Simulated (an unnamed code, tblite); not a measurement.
Organic functional molecules: gap (eV) at several levels, gas phase, relaxed structures; the unnamed code, xTB through tblite. A dash marks a value that wasn't run or was left out as unsound. The structures are stationary points that may keep the symmetry of their start.

| species | state | geometry | GFN1-xTB | GFN2-xTB | PBE-D4/def2-SVP | PBE-D4/def2-TZVP | PBE0-D4/def2-SVP | PBE0-D4/def2-TZVP |
| --- | --- | --- | --- | --- | --- | --- | --- | --- |
| TTF (C6H4S4) | singlet | PBE0-D4/def2-SVP | 2.68 | 2.34 | 2.17 | 1.97 | 4.06 | 3.82 |
| TCNQ (C12H4N4) | singlet | PBE-D4/def2-SVP | 1.15 | 1.16 | 1.39 | 1.39 | 2.61 | 2.61 |
| BTBT (C14H8S2) | singlet | PBE-D4/def2-SVP | 2.63 | 2.56 | 2.94 | 2.92 | 4.51 | 4.47 |
| HAT-CN (C18N12) | singlet | r2SCAN-D4/def2-SVP | 2.06 | 1.21 | 2.49 | 2.55 | 4.51 | 4.46 |
| BODIPY (C13H15BF2N2) | singlet | PBE-D4/def2-SVP | 1.62 | 1.63 | 1.85 | 1.83 | 3.17 | 3.15 |
| perfluoropentacene (C22F14) | singlet | r2SCAN-D4/def2-SVP | 1.08 | 1.06 | 0.97 | 0.92 | 2.19 | 2.14 |
| PTCDA (C24H8O6) | singlet | PBE-D4/def2-SVP | 1.43 | 1.40 | 1.49 | 1.47 | 2.72 | 2.69 |
| 2,4,6-triphenyltriazine (C21H15N3) | singlet | r2SCAN-D4/def2-SVP | 2.86 | 2.28 | 3.24 | 3.24 | 5.20 | 5.15 |
| tetraphenylgermane (C24H20Ge) | singlet | PBE-D4/def2-SVP | 4.10 | 4.04 | 4.56 | 4.48 | 6.42 | 6.30 |
| tetraphenylethylene (C26H20) | singlet | PBE-D4/def2-SVP | 2.50 | 2.52 | 2.57 | 2.54 | 4.14 | 4.09 |
| BCP (C26H20N2) | singlet | PBE-D4/def2-SVP | 2.88 | 2.33 | 2.99 | 3.06 | 4.91 | 4.86 |
| CBP (C36H24N2) | singlet | PBE-D4/def2-SVP | 2.50 | 2.57 | 2.67 | – | 4.30 | – |
| 4CzIPN (C56H32N6) | singlet | PBE-D4/def2-SVP | 1.94 | 1.80 | 1.92 | 1.90 | 3.48 | 3.45 |
| COc1ccc(N(c2ccc(OC)cc2)c2ccc3c(c2)C2(c4ccccc4-c4ccccc42)c2cc(N(c4ccc(OC)cc4)c4ccc(OC)cc4)ccc2-3)cc1 (C53H42N2O4) | singlet | PBE-D4/def2-SVP | 2.13 | 2.20 | 2.11 | 2.07 | 3.71 | 3.64 |

Over the 13 species that have every level, the mean is 2.24 at GFN1-xTB, 2.04 at GFN2-xTB, 2.36 at PBE-D4/def2-SVP, 2.33 at PBE-D4/def2-TZVP, 3.97 at PBE0-D4/def2-SVP, 3.91 at PBE0-D4/def2-TZVP. Orbital gaps grow with the share of exact exchange and aren't one observable across functionals.

Run times: r2SCAN-D4/def2-SVP relaxation in the unnamed code (3 runs, 30 to 39 atoms), 6.5 to 71 s each on 2 to 8 threads, plus one NVIDIA H100 GPU for 2 of the runs. Each time covers all that its run computed. The hosts and some GPUs were shared, and the unnamed code was a development build.
